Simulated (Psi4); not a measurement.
Input for Psi4:
```
memory 2 GB

molecule {
0 1
  F    -1.25521109   -0.59016274   -1.10733380
  C    -0.81788382    0.01960982   -0.02293889
  F    -1.31527921   -0.58708967    1.03701563
  F    -1.24067541    1.26863000   -0.03657222
  Br    1.12022270   -0.02685878    0.03141848
}

set basis 6-311g**
set scf_type pk
set puream true
set d_convergence 1e-8
set dft_radial_points 99
set dft_spherical_points 590

energy('b3lyp5')
print_variables()
```

Problem. What does this run give for the number of basis functions, nuclear repulsion energy, total energy, dipole moment?

Solution. 
```
Item                              Result
-------------------------  -------------
number of basis functions            116
nuclear repulsion energy     367.8863 Eh
total energy               -2911.6044 Eh
dipole moment                     0.30 D
```

Problem. Roughly what does it cost on one core?

Solution. very roughly 12 core-seconds.
